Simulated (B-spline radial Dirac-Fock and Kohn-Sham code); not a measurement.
Binding energies of Es³³⁺

System: the Es³³⁺ ion, 1s2 2s2 2p6 3s2 3p6 3d10 4s2 4p6 4d10 4f14 5s2 5p4; nuclear rms radius 5.8505 fm (A = 252).

Calculated with a radial B-spline solver, using Dirac-Fock energy differences between relaxed states, corrected for Breit and QED terms. The model has no electron correlation. Energies are counted from the vacuum level. Subshells whose hole state is unreliable or did not converge are left out.

All terms are in eV, carry their sign (relaxation lowers the binding energy) and add up to the binding energy; ⟨r⟩ is the mean radius of the orbital in the initial state.

| subshell | −ε (Koopmans) | relaxation | Gaunt | retardation | self-energy | vacuum polarisation | binding energy | ⟨r⟩ (bohr) |
| --- | --- | --- | --- | --- | --- | --- | --- | --- |
| 1s | 140500.7 | -94.68 | -689.94 | 67.28 | -463.39 | 129.65 | 139449.6 | 0.012 |
| 2s | 28030.9 | -50.22 | -87.86 | 7.09 | -79.93 | 21.87 | 27841.9 | 0.050 |
| 2p1/2 | 27112.8 | -56.52 | -146.52 | 12.97 | -10.19 | 3.38 | 26915.9 | 0.040 |
| 2p3/2 | 21555.9 | -48.98 | -89.02 | 22.09 | -7.48 | -0.62 | 21431.9 | 0.051 |
| 3s | 8069.9 | -23.02 | -18.54 | 1.61 | -18.85 | 5.20 | 8016.3 | 0.131 |
| 3p1/2 | 7650.9 | -24.71 | -30.30 | 2.20 | -2.92 | 0.89 | 7596.1 | 0.123 |
| 3p3/2 | 6330.3 | -20.86 | -18.03 | 4.69 | -2.06 | -0.20 | 6293.8 | 0.143 |
| 3d3/2 | 5684.3 | -24.52 | -13.78 | 1.45 | 1.10 | -0.22 | 5648.3 | 0.123 |
| 3d5/2 | 5430.0 | -23.27 | -9.91 | 1.57 | 0.47 | -0.21 | 5398.6 | 0.128 |
| 4s | 2892.4 | -5.92 | -4.98 | 0.48 | -5.24 | 1.45 | 2878.2 | 0.282 |
| 4p1/2 | 2696.8 | -6.14 | -7.95 | 0.59 | -0.72 | 0.24 | 2682.9 | 0.279 |
| 4d3/2 | 2022.4 | -5.09 | -2.94 | 0.30 | 0.34 | -0.07 | 2014.9 | 0.308 |
| 4d5/2 | 1955.7 | -4.65 | -1.96 | 0.34 | 0.17 | -0.07 | 1949.5 | 0.318 |
| 4f5/2 | 1555.1 | -5.63 | -0.69 | 0.00 | 0.32 | -0.06 | 1549.1 | 0.298 |
| 4f7/2 | 1536.7 | -5.38 | -0.22 | 0.01 | 0.25 | -0.05 | 1531.3 | 0.303 |
| 5s | 1334.6 | -0.69 | -1.64 | 0.16 | -1.65 | 0.46 | 1331.2 | 0.543 |
| 5p | 1171.0 | -0.57 | -1.79 | 0.35 | -0.17 | 0.01 | 1168.8 | 0.606 |

For the deepest level, K (1s), the Breit terms make up -0.447 % of the binding energy, QED -0.239 % and orbital relaxation -0.068 %.

Spin-orbit splittings: 2p 5484.0 eV, 3p 1302.3 eV, 3d 249.6 eV, 4d 65.40 eV, 4f 17.83 eV.

Going to the tabulated ground configuration of the next ion removes an electron from O2,3 (5p), computed at 1168.8 eV. NIST lists 1140 ± 60 eV as the ionisation energy of this species (theoretical), -28.82 eV from the computed value, within the stated uncertainty.
